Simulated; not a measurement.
`[GaH2][c]1ccccc1`. Charge 0, multiplicity 1.

```tsv
atom	x (Å)	y (Å)	z (Å)
Ga1	-1.454	-2.166	-0.737
C2	-0.406	-0.608	-0.208
C3	0.758	-0.251	-0.896
C4	1.503	0.856	-0.521
C5	1.094	1.631	0.555
C6	-0.058	1.297	1.254
C7	-0.798	0.188	0.873
H8	-0.977	-3.034	-1.956
H9	-2.755	-2.521	0.068
H10	1.090	-0.849	-1.740
H11	2.403	1.117	-1.067
H12	1.675	2.498	0.851
H13	-0.377	1.903	2.095
H14	-1.697	-0.061	1.428
```

What are the harmonic wavenumbers in cm⁻¹ at PBE0-D4/def2-TZVP (finite differences of forces, unscaled)? (Best estimate.)

The program gave: 126, 151, 177, 290, 404, 431, 475, 612, 630, 683, 718, 746, 754, 877, 942, 982, 998, 1021, 1056, 1102, 1117, 1181, 1212, 1328, 1363, 1467, 1519, 1632, 1648, 1963, 1966, 3170, 3171, 3187, 3198, 3210.

Is this a minimum?

Yes, all 36 modes are real.

Give the ideal-gas thermochemistry at 298.15 K and 1 bar (rigid rotor, harmonic oscillator; point group C2v, symmetry number 2).

Zero-point energy 272.2 kJ/mol; H(298) − E = 293.3 kJ/mol; entropy 347.7 J/(mol·K), of which translation 171.3, rotation 114.2, vibration 62.3; G(298) − E = 189.6 kJ/mol.

And at 400, 500, 600, 800 and 1000 K?


| T (K) | H − E (kJ/mol) | S (J/mol/K) | G − E (kJ/mol) |
| --- | --- | --- | --- |
| 400 | 307.2 | 387.6 | 152.2 |
| 500 | 323.9 | 424.7 | 111.5 |
| 600 | 343.1 | 459.6 | 67.3 |
| 800 | 387.0 | 522.7 | -31.1 |
| 1000 | 436.5 | 577.7 | -141.2 |

Wall-clock times of runs on this molecule (14 atoms): PBE0-D4/def2-TZVP relaxation, 47 s; PBE0-D4/def2-TZVP vibrational analysis, 8.4 min. They ran on 4 threads of Arm Neoverse V1. The hosts were shared, and the program was a development build.
